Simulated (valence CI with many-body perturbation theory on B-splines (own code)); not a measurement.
# Bh84+: what each term of the Hamiltonian does

Computed by valence CI with perturbative core correlation (CI+MBPT): five valence electrons over a frozen Dirac-Fock core [Ar], a basis of 7 s, 7 p, 8 d, 6 f, 4 g, 1 h functions for each j, with the one-electron correlation potential Σ1, the two-electron term Σ2, the three-electron term Σ3, Breit, model QED; selected CI, second order for the rest (own B-spline code, finite nucleus).

No measured spectrum was set against this ion. As an estimate, large intervals hold to a few tenths of a per cent, small ones and those within an open d or f shell to about a per cent. The list stops below the first excitations out of the core. Only levels of the ground parity were solved; by the run's estimate the other parity begins above the list, which can be wrong where configurations are misplaced.

Each rung adds one term. CI alone is the Dirac-Coulomb CI over the frozen core; QED comes last and gives the full result, which names the levels. Energies are above (3d3/2^4 3d5/2) J=5/2 on the same rung, in × 10³ cm⁻¹.

Levels are named by their leading jj configuration (3d3/2^4 stands for four electrons in 3d with j = 3/2), which in mixed levels can hold well under half, so a name can repeat and another be missing.

```json
{"Level": "(3d3/2^3 3d5/2^2) J=5/2", "CI alone": "3113.3", "+ Σ1": "3120.4", "+ Σ2": "3131.9", "+ Σ3": "3133.5", "+ Breit": "3080.7", "Full": "3087.9"}
{"Level": "(3d3/2^3 3d5/2^2) J=11/2", "CI alone": "3293.0", "+ Σ1": "3300.1", "+ Σ2": "3312.6", "+ Σ3": "3312.3", "+ Breit": "3194.1", "Full": "3201.3"}
{"Level": "(3d3/2^3 3d5/2^2) J=7/2", "CI alone": "3261.8", "+ Σ1": "3268.8", "+ Σ2": "3278.9", "+ Σ3": "3280.1", "+ Breit": "3205.2", "Full": "3212.4"}
{"Level": "(3d3/2^3 3d5/2^2) J=3/2", "CI alone": "3282.6", "+ Σ1": "3289.7", "+ Σ2": "3297.6", "+ Σ3": "3297.9", "+ Breit": "3250.4", "Full": "3257.6"}
{"Level": "(3d3/2^3 3d5/2^2) J=9/2", "CI alone": "3366.4", "+ Σ1": "3373.6", "+ Σ2": "3383.4", "+ Σ3": "3384.1", "+ Breit": "3291.5", "Full": "3298.6"}
```

How does the ionisation energy move along the ladder, and which term matters most?

CI alone 11974, + Σ1 11976, + Σ2 11988, + Σ3 11988, + Breit 11979, + QED 11979 eV. The largest step is Σ2, 12 eV. NIST lists 11980 ± 200 eV (theoretical).

The calculation behind this needed 75 s (wall time) on one thread of Arm Neoverse V1. The host was shared with other jobs.
